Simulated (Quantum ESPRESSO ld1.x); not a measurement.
Problem. Species: the neptunium ion Np70+. Configuration: [Ar] 3d5. Calculated with ld1.x of Quantum ESPRESSO 7.5: Dirac Kohn-Sham, LDA (Slater exchange, Perdew-Zunger correlation), spin-unpolarised, spherical densities, point nucleus; open shells are shared between the two j in proportion to 2j + 1. Some entries of the table are withheld. Estimate them.

orbital  occ.  eigenvalue (eV)  <1/r> (bohr^-1)  <r> (bohr)
1s1/2       2          -124240            125.5     0.01342
2s1/2       2         -27537.2            31.93     0.05531
2p1/2       2         -26790.6            31.77     0.04472
2p3/2       4         -22710.6            23.20     0.05492
3s1/2       2              (1)            12.12      0.1393
3p1/2       2         -10090.6            12.01      0.1301
3p3/2       4         -9051.88            9.698      0.1464
3d3/2       2              (2)            9.564         (3)
3d5/2       3              (4)            9.104         (5)

Solution. 
(1) 3s1/2 eigenvalue (eV): -10395.0
(2) 3d3/2 eigenvalue (eV): -8625.99
(3) 3d3/2 <r> (bohr): 0.1250
(4) 3d5/2 eigenvalue (eV): -8407.02
(5) 3d5/2 <r> (bohr): 0.1298

The run behind this took 0.95 s of wall time on one thread (processor not recorded).
